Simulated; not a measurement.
All-electron atom: neutral oganesson in [Rn] 5f14 6d10 7s2 7p6 (a chosen configuration; the ground configuration is not known). Method: scalar-relativistic Kohn-Sham, PBEsol, spin-polarised, spherical densities, point nucleus; computed with a radial shooting solver on a logarithmic mesh with Libxc functionals.

Normalised radial functions P(r) = r R(r), r in bohr:

```
   r/bohr * 6d, o 7s, + 7p (the largest magnitude, 1.04, reaches the edge; | marks zero, & curves that meet)
 0.001096                             & o
 0.001509                             &  o
 0.002062                             &  o
 0.002839                             &  o
 0.003879                             *+o
 0.005299                             *+o
 0.007298                             *&
  0.00997                            o* +
  0.01373                           o |*+
  0.01876                          o  | &
  0.02583                          o  | +*
  0.03529                            o|+   *
  0.04821                            +| o    *
  0.06639                          +  |    o *
   0.0907                          +  |  o*
   0.1249                         o*  |+
   0.1706                   *   o     |   +
    0.235                       *     | &
    0.321                         +   |      * o
   0.4386                        +    |o            *
    0.604                 o           |  *+
   0.8251            *         o      |        +
    1.136  *                          | +          o
    1.552        *         +          |                       o
    2.138           +       *         |                 o
    2.921             +            *  |       o
     3.99                    +       *| o
    5.495                         +   &
    7.507                            +&
```

6d: eigenvalue -35.961 eV, 3 radial nodes at r = 0.110, 0.278, 0.634 bohr, <r> = 1.30 bohr, 90 % of the charge inside 1.89 bohr. 7s: eigenvalue -28.674 eV, 6 radial nodes at r = 0.00852, 0.0393, 0.104, 0.224, 0.449, 0.928 bohr, <r> = 1.77 bohr, 90 % of the charge inside 2.52 bohr. 7p: eigenvalue -7.127 eV, 5 radial nodes at r = 0.0420, 0.119, 0.262, 0.540, 1.18 bohr, <r> = 2.70 bohr, 90 % of the charge inside 3.98 bohr.

Run time: the run behind this needed 0.48 s of wall time on one thread (processor not recorded).
